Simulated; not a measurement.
Initial-state core-level shifts of neutral uranium when its valence configuration changes from [Rn] 5f3 6d1 7s2. Calculated with a radial shooting solver on a logarithmic mesh with Libxc functionals: scalar-relativistic Kohn-Sham, r2SCAN, spin-polarised, spherical densities, finite nucleus; open shells are filled with parallel spins first (spin-orbit coupling, left out, can overturn this in heavy ions); meta-GGA in the generalised Kohn-Sham scheme; Fermi nuclear charge, rms radius 5.8571 fm. Shifts are changes of the shell-averaged eigenvalues in eV (positive: less bound); the change of the density at the nucleus, which sets a Mossbauer isomer shift, is in e/bohr^3, on a base of 6.763e+06.

| valence | 1s | 2s | 3p | 5p | density at nucleus |
|---|---|---|---|---|---|
| 5f3 6d1 7s1 7p1 | -1.118 | -1.114 | -1.116 | -1.115 | -127.2 |
| 5f1 6d3 7s2 | -9.046 | -9.588 | -10.312 | -9.564 | +248.7 |
| 5f3 6d2 7s1 | +1.183 | +1.209 | +1.184 | +1.201 | -134.2 |
| 5f4 6d1 7s1 | +4.569 | +4.786 | +5.013 | +4.868 | -221.3 |
| 5f3 6d0.5 7s2 7p0.5 | -1.242 | -1.256 | -1.242 | -1.247 | +19.7 |
| 5f3 6d1 7p2 | -2.416 | -2.395 | -2.392 | -2.398 | -283.9 |
| 5f4 7s2 | +3.868 | +4.074 | +4.339 | +4.158 | -108.6 |
| 5f2.5 6d2 7s1 7p0.5 | -2.024 | -2.126 | -2.298 | -2.158 | -78.6 |
| 5f2 6d2 7s2 | -4.353 | -4.605 | -4.939 | -4.632 | +121.9 |

Timing: 10 timed runs behind this took 0.23 to 0.49 s of wall time each (median 0.27 s), on one thread (processor not recorded).
